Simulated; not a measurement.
The einsteinium ion Es3+, 96 electrons, occupied as [Rn] 5f10 (the NIST ground configuration). All-electron calculation, Dirac Kohn-Sham, LDA (Slater exchange, Perdew-Wang correlation), spin-unpolarised, spherical densities, point nucleus; open shells are shared between the two j in proportion to 2j + 1. Program: a radial shooting solver on a logarithmic mesh with Libxc functionals.

Normalised radial functions P(r) = r R(r) (large component), r in bohr:

```
   r/bohr * 6d3/2 (the largest magnitude, 0.715, reaches the edge; | marks zero)
0.0005069                             *
0.0006925                             *
0.0009461                             *
 0.001292                             *
 0.001766                             *
 0.002393                             *
 0.003269                             *
 0.004466                             *
 0.006102                             *
 0.008336                             *
  0.01139                             *
  0.01556                             |*
  0.02125                             |*
  0.02904                             | *
  0.03935                             |  *
  0.05376                             |    *
  0.07345                             |     *
   0.1003                             |    *
   0.1371                             *
   0.1873                       *     |
   0.2558                     *       |
   0.3495                            *|
   0.4775                             |         *
   0.6471                             |           *
   0.8841                             |*
    1.208             *               |
     1.65  *                          |
    2.254  *                          |
     3.08           *                 |
    4.207                     *       |
    5.748                           * |
    7.852                             *
```

6d3/2 (empty): eigenvalue -24.362 eV, 3 radial nodes at r = 0.137, 0.361, 0.899 bohr, <r> = 2.26 bohr, 90 % of the charge inside 3.34 bohr.

Run time: the calculation behind this took 0.25 s on one thread (processor not recorded).
